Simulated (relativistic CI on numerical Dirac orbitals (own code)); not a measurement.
## Sensitivity of the levels of Og2+ to α and to the nuclear radius

Computed by Dirac-Coulomb-Breit CI, KLI orbitals optimised for each configuration, valence Slater integrals scaled by 0.85, P86 correlation energy added to each configuration, derivatives by finite differences, QED left out (own radial code, finite nucleus).

Configurations in the expansion (outside the closed core [Rn] 5f14 6d10): 7s²7p⁴, 7s²7p³7d, 7s²7p³8s, 7s7p⁵, 7s²7p³7f, 7s²7p³8p. Double excitations out of closed p, d and f shells are left out; levels of such configurations are missing from the list, as are those of other unlisted configurations, and high levels can miss mixing partners.

With x = (α/α₀)² − 1 an excitation energy changes as ω = ω₀ + qx; K = 2q/ω₀ is the relative enhancement. Terms are leading LS components, so labels can repeat. The field-shift factor is F = δν/δ⟨r²⟩ for the transition from the lowest level.

Lowest level 7s²7p⁴ ³P2.

```csv
Level,ω₀ (cm⁻¹),q (cm⁻¹),F (GHz/fm²)
7s²7p⁴ ¹S0,10965.8,213.1,6.68
7s²7p³8s ³P°2,68949.1,-76750,842
7s²7p³8s ¹P°1,72175.6,-68110,742
7s²7p³7d ³D°2,87523.7,-14840,228
7s²7p³7d ³F°3,89977.4,-14030,225
7s²7p³7d ³F°4,90794.6,-17180,252
7s²7p³7d ³P°0,91287.8,-13100,220
7s²7p³7d ³P°1,91442.0,-12390,211
7s²7p⁴ ³P1,92560.2,193200,-624
7s²7p³7d ³P°2,94631.8,-14650,223
7s²7p³8p ³P1,96602.2,-35690,338
7s²7p⁴ ¹D2,96627.3,49750,38.7
7s²7p⁴ ¹D2,98559.4,105800,-315
7s²7p³7d ³D°3,102536.9,-20160,257
7s²7p³7d ³D°1,106395.2,-18380,234
7s²7p³8p ³D3,111938.7,-30560,292
7s²7p³8p ³P1,112231.6,-29350,288
7s²7p³8p ³P2,114042.5,-29890,288
7s²7p³8p ³P0,118349.7,-29160,285
7s²7p³7f ³F3,149119.0,-24440,286
7s²7p³7f ³F4,149819.2,-24020,286
7s²7p³7f ³F2,150068.7,-22910,280
7s²7p³7f ³G5,150606.0,-24430,289
```

For a near-neutral ion this model can misplace configurations by up to about 10,000 cm⁻¹ (more where the count of f electrons changes) and terms by 10 to 25 % of their spread. Rates follow the energies as ν³ (E1, M1) or ν⁵ (E2), so they and the lifetimes can be off by large factors. The fine structure of a lone outer electron comes out too small, for d and f at times inverted, and misplaced configurations move strength between like terms.

(1) Which transition from the lowest level has the largest |K|?

Results:

(1) 7s²7p⁴ ³P1 at 92560.2 cm⁻¹, K = 4.17.
